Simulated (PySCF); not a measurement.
## Broadened absorption spectrum of Mo(C5H4Me)2(CN)2

Mo(C5H4Me)2(CN)2, C14H14MoN2 (singlet state).
Geometry (PBE0-D3(BJ)/def2-SVP, Å), atoms numbered from 1 in this order:
```xyz
31
C14H14MoN2 angstrom
Mo     0.0178    0.3160   -0.1254
C      0.4965    0.3316    2.1168
C      1.8608    0.3661    2.7165
C     -0.3503    1.4630    1.8512
C     -1.5995    0.9840    1.4083
C     -1.5595   -0.4437    1.4138
C     -0.2849   -0.8477    1.8538
H      2.4470   -0.5047    2.3937
H      1.7821    0.3541    3.8156
H      2.3984    1.2722    2.4074
H     -0.0593    2.5059    1.9579
H     -2.4436    1.5983    1.0974
H     -2.3677   -1.1095    1.1151
H      0.0647   -1.8717    1.9658
C     -0.6962   -0.9242   -1.8868
C     -0.8437   -2.4081   -1.8877
C     -1.6823    0.0643   -1.5662
C     -1.1462    1.3700   -1.8161
C      0.1624    1.1964   -2.3168
C      0.4519   -0.1896   -2.3403
H      0.0947   -2.8821   -1.5659
H     -1.0907   -2.7739   -2.8974
H     -1.6450   -2.7294   -1.2076
H     -2.6946   -0.1472   -1.2253
H     -1.6509    2.3233   -1.6718
H      0.8543    1.9932   -2.5794
H      1.3979   -0.6284   -2.6497
C      1.5567    1.7213   -0.1174
N      2.3919    2.5336   -0.0765
C      1.5774   -1.0579   -0.1074
N      2.3984   -1.8862   -0.0821
```

Method used: PySCF 2.14.0, density-fitted response routines, TDDFT PBE0/def2-SVPD, vertical, gas phase, core orbitals frozen in the response, def2 core potentials past Kr. Spin–orbit coupling is left out.

Each state is given a Gaussian of 0.4 eV full width at half maximum, with ε(max) = 2.175×10⁸ f / Δν̃ (Δν̃ the width in cm⁻¹). The cross-section is σ = 3.8235×10⁻²¹ ε cm², given in Mb (10⁻¹⁸ cm²). The width is an assumption, not a result. The curve ends short of the highest state used, and states not computed would add to its high-energy end.

```json
{"E (eV)": "2.11", "σ (Mb)": "0.00"}
{"E (eV)": "2.16", "σ (Mb)": "0.00"}
{"E (eV)": "2.21", "σ (Mb)": "0.00"}
{"E (eV)": "2.26", "σ (Mb)": "0.00"}
{"E (eV)": "2.30", "σ (Mb)": "0.01"}
{"E (eV)": "2.35", "σ (Mb)": "0.01"}
{"E (eV)": "2.40", "σ (Mb)": "0.02"}
{"E (eV)": "2.45", "σ (Mb)": "0.04"}
{"E (eV)": "2.49", "σ (Mb)": "0.05"}
{"E (eV)": "2.54", "σ (Mb)": "0.07"}
{"E (eV)": "2.59", "σ (Mb)": "0.09"}
{"E (eV)": "2.64", "σ (Mb)": "0.11"}
{"E (eV)": "2.68", "σ (Mb)": "0.12"}
{"E (eV)": "2.73", "σ (Mb)": "0.13"}
{"E (eV)": "2.78", "σ (Mb)": "0.14"}
{"E (eV)": "2.82", "σ (Mb)": "0.14"}
{"E (eV)": "2.87", "σ (Mb)": "0.15"}
{"E (eV)": "2.92", "σ (Mb)": "0.17"}
{"E (eV)": "2.97", "σ (Mb)": "0.19"}
{"E (eV)": "3.01", "σ (Mb)": "0.21"}
{"E (eV)": "3.06", "σ (Mb)": "0.24"}
{"E (eV)": "3.11", "σ (Mb)": "0.25"}
{"E (eV)": "3.16", "σ (Mb)": "0.26"}
{"E (eV)": "3.20", "σ (Mb)": "0.25"}
{"E (eV)": "3.25", "σ (Mb)": "0.23"}
{"E (eV)": "3.30", "σ (Mb)": "0.21"}
{"E (eV)": "3.35", "σ (Mb)": "0.20"}
{"E (eV)": "3.39", "σ (Mb)": "0.20"}
{"E (eV)": "3.44", "σ (Mb)": "0.21"}
{"E (eV)": "3.49", "σ (Mb)": "0.23"}
{"E (eV)": "3.54", "σ (Mb)": "0.24"}
{"E (eV)": "3.58", "σ (Mb)": "0.23"}
{"E (eV)": "3.63", "σ (Mb)": "0.22"}
{"E (eV)": "3.68", "σ (Mb)": "0.19"}
{"E (eV)": "3.72", "σ (Mb)": "0.16"}
{"E (eV)": "3.77", "σ (Mb)": "0.12"}
{"E (eV)": "3.82", "σ (Mb)": "0.08"}
{"E (eV)": "3.87", "σ (Mb)": "0.05"}
{"E (eV)": "3.91", "σ (Mb)": "0.03"}
{"E (eV)": "3.96", "σ (Mb)": "0.02"}
{"E (eV)": "4.01", "σ (Mb)": "0.01"}
{"E (eV)": "4.06", "σ (Mb)": "0.00"}
{"E (eV)": "4.10", "σ (Mb)": "0.00"}
{"E (eV)": "4.15", "σ (Mb)": "0.00"}
{"E (eV)": "4.20", "σ (Mb)": "0.00"}
{"E (eV)": "4.25", "σ (Mb)": "0.00"}
{"E (eV)": "4.29", "σ (Mb)": "0.01"}
{"E (eV)": "4.34", "σ (Mb)": "0.02"}
{"E (eV)": "4.39", "σ (Mb)": "0.05"}
{"E (eV)": "4.44", "σ (Mb)": "0.13"}
{"E (eV)": "4.48", "σ (Mb)": "0.24"}
{"E (eV)": "4.53", "σ (Mb)": "0.50"}
{"E (eV)": "4.58", "σ (Mb)": "0.95"}
{"E (eV)": "4.62", "σ (Mb)": "1.52"}
{"E (eV)": "4.67", "σ (Mb)": "2.54"}
{"E (eV)": "4.72", "σ (Mb)": "3.94"}
```

**Question.** Locate the maxima and give the states behind the curve.

**Answer.** 395 nm (3.14 eV), ε about 67, made up of S2 (94%); 349 nm (3.56 eV), ε about 62, made up of S4 (89%) (ε in L mol⁻¹ cm⁻¹; maxima over ε = 5, shares over 10%). At its high-energy end, 4.72 eV, the curve is still rising (ε about 1000, from S5 and S7). The states used: S1 2.71 eV (f 0.0005); S2 3.13 eV (f 0.0009); S3 3.47 eV (f 0.0001); S4 3.58 eV (f 0.0008); S5 4.91 eV (f 0.022); S6 5.01 eV (f 0.0009); S7 5.05 eV (f 0.017); S8 5.11 eV (f 0.0014); S9 5.16 eV (f 0.023); S10 5.32 eV (f 0.0030).

**Question.** Coming from long wavelengths, where does ε first pass 100 L mol⁻¹ cm⁻¹?

**Answer.** At about 275 nm (4.51 eV), 1.80 eV above S1.

**Question.** Does any computed singlet lie in the visible range?

**Answer.** 2 computed singlets (S1 to S2) lie in the visible range (380 to 750 nm), the largest f among them at 396 nm, f = 0.0009; light of that wavelength is violet, and its complementary colour is yellow-green; a Tamm–Dancoff triplet lies at 555 nm, without intensity as long as spin–orbit coupling is left out.

**Question.** What would ε be at 3.14 eV, the highest of these maxima, with half the width (0.2 eV)?

**Answer.** About 126 L mol⁻¹ cm⁻¹ against 67.1, a factor of about 1.9; a lone state at its own centre would give exactly 2.

The TDDFT PBE0/def2-SVPD run behind this (31 atoms in its input) took 4.2 min of wall time on 2 threads of AMD EPYC 7R43, with a peak memory of 4.1 GiB. The host was shared, so the time is rough.
